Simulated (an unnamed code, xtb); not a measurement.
## A geometry optimisation of CClGeO+ with r2SCAN-D4/def2-SVP

The starting geometry of this gas-phase singlet has its atoms placed at random.

```xyz
4

C    -1.6683   -0.1603    0.8255
Cl    0.4482    0.3187    1.7263
Ge    0.4522    0.4388   -1.4003
O     1.1876   -1.2972    0.5292
```

**Question.** One run relaxed it with r2SCAN-D4/def2-SVP. What is a likely outcome?

**Answer.** It falls apart into CCl + GeO (formulas without charges). Contacts that close: C1–Cl2 (2.35 → 1.54 Å), Ge3–O4 (2.70 → 1.65 Å).

The energy falls by 7.98 eV over 21 steps:

```csv
step,E − E(last) (eV)
1,7.983
3,4.511
5,3.802
8,2.673
10,1.874
12,1.031
14,0.340
17,0.013
19,0.000
21,0.000
```

Final geometry (Å):

```xyz
4

C    -1.7538    0.3303    1.9861
Cl   -0.3069   -0.1299    1.7210
Ge    1.6583   -0.5386   -1.7210
O     0.8221   -0.3619   -0.3055
```

From the same start GFN2-xTB reaches the same bonding as this run.

From so rough a start the end depends on the optimiser's path, so another program may land elsewhere. No frequencies were run, so the end isn't proven a minimum. Run with the unnamed code, 110 s on 1 thread of Arm Neoverse N1 (shared host).
